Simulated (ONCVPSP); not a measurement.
Which change was made? (Pu, ONCV)

```json
{
 "Element": "plutonium",
 "Generator": "ONCVPSP 4.0.1",
 "Type": "optimised norm-conserving Vanderbilt (ONCV)",
 "Functional": "PBE",
 "Relativity": "scalar-relativistic",
 "Frozen core": "[Xe] 4f14 5d10",
 "Valence charge": "16",
 "Reference configuration": "5f6 6s2 6p6 7s0.5 (charge +1.5)",
 "Partial waves": "6s+7s: rc 2.00 bohr, ncon 3, nbas 6, qcut 5.1 1/bohr, 2 projectors; 6p: rc 2.15 bohr, ncon 3, nbas 6, qcut 5 1/bohr, 2 projectors, debl 0.5 Ha; d scattering state at 0.02 Ha: rc 1.70 bohr, ncon 4, nbas 8, qcut 6.4 1/bohr, 3 projectors, debl 2.7 Ha; 5f: rc 1.35 bohr, ncon 4, nbas 9, qcut 11.8 1/bohr, 2 projectors, debl 3.4 Ha",
 "Local potential": "polynomial inside 1.20 bohr (lpopt 4, dvloc0 0 Ha)",
 "Core correction": "Teter function, fcfact 5, rcfact 1.35"
}
```

In the p channel the program set the typed energies aside and used -1.178, 0.250 Ha. In the d channel the program set the typed energies aside and used 0.050, 2.750, 5.450 Ha.

Cutoffs, loose and tight: the cutoffs (Ha) at which the residual kinetic energy of the hardest occupied pseudo-wave falls to 1 and 0.1 mHa per electron. They do not see the model core or the augmentation charge, which bear on the density cutoff. Test errors are all-electron minus pseudo excitation energies from the reference, over the configurations 5f6 6s2 6p6 7s2; 5f6 6s2 6p6 7s1; 5f6 6s2 6p6 7s0; 5f6 6s2 6p6 6d1 7s1; variants that change the core or the reference have their own tests.

The base gives: outcome: generated, projector energies reset by the program; cutoff, loose: 55 Ha; cutoff, tight: 62 Ha; bound ghosts: s, d; GHOST(+) flags above zero: p; largest test error (meV): +7.0.

Question: After one change the result is: outcome: generated, projector energies reset by the program; cutoff, loose: 164 Ha; cutoff, tight: 195 Ha; bound ghosts: s, d; GHOST(+) flags above zero: p; largest test error (meV): +7.1. Which change was it?
A. f: qcut 16.7
B. f: qcut 8.3
C. f: qcut 10

Answer: B. The others give: f: qcut 10 → outcome: generated, projector energies reset by the program; cutoff, loose: 47 Ha; cutoff, tight: 98 Ha; bound ghosts: s, d; GHOST(+) flags above zero: p; largest test error (meV): +7.0 | f: qcut 16.7 → outcome: generated, projector energies reset by the program; cutoff, loose: 66 Ha; cutoff, tight: 77 Ha; bound ghosts: s, d; GHOST(+) flags above zero: p; largest test error (meV): +6.9.

Time and hardware: 4 timed runs behind this took 5.5 s of wall time each, on one thread (processor not recorded).
